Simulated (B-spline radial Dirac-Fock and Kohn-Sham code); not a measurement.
# Form factor and incoherent scattering function of Tl³⁺

System: the Tl³⁺ ion in the configuration [Xe] 4f14 5d10, inside a Watson sphere of charge -3 and radius 2 Å (a model of the Madelung potential; inside it an electron's potential energy is raised by 21.6 eV).

Method: Dirac-Fock orbitals of the configuration average with a finite nucleus. Computed with a radial finite-basis atomic code. f₀ is the Fourier transform of the spherical electron density, S the Waller-Hartree incoherent function, and s = sin θ/λ. The electron scattering factor follows from the Mott-Bethe formula f_e = 0.023934 Å⁻¹·(Z − f₀)/s².

| s (Å⁻¹) | f₀ | S | f_e (Å) |
| --- | --- | --- | --- |
| 0 | 78.000 | 0.000 | – |
| 0.05 | 77.324 | 0.687 | 35.196 |
| 0.1 | 75.395 | 2.512 | 13.416 |
| 0.15 | 72.480 | 4.941 | 9.063 |
| 0.2 | 68.929 | 7.493 | 7.223 |
| 0.25 | 65.087 | 9.932 | 6.094 |
| 0.3 | 61.231 | 12.238 | 5.257 |
| 0.35 | 57.547 | 14.468 | 4.582 |
| 0.4 | 54.133 | 16.664 | 4.019 |
| 0.45 | 51.026 | 18.834 | 3.543 |
| 0.5 | 48.217 | 20.956 | 3.138 |
| 0.6 | 43.371 | 24.945 | 2.502 |
| 0.7 | 39.299 | 28.463 | 2.037 |
| 0.8 | 35.751 | 31.482 | 1.692 |
| 0.9 | 32.577 | 34.087 | 1.431 |
| 1 | 29.709 | 36.396 | 1.228 |
| 1.1 | 27.127 | 38.504 | 1.066 |
| 1.2 | 24.834 | 40.468 | 0.934 |
| 1.4 | 21.107 | 44.071 | 0.731 |
| 1.6 | 18.417 | 47.325 | 0.585 |
| 1.8 | 16.518 | 50.278 | 0.476 |
| 2 | 15.128 | 52.931 | 0.394 |
| 2.5 | 12.547 | 58.201 | 0.262 |
| 3 | 10.267 | 61.843 | 0.188 |
| 3.5 | 8.285 | 64.477 | 0.142 |
| 4 | 6.803 | 66.516 | 0.111 |
| 5 | 5.173 | 69.513 | 0.073 |
| 6 | 4.375 | 71.585 | 0.051 |

f₀ starts at the number of electrons, 78, and has fallen to half at s ≈ 0.71 Å⁻¹. The sum of ⟨r²⟩ over the electrons is 37.18 bohr². For an ion f_e diverges as s goes to zero, because of the net charge.
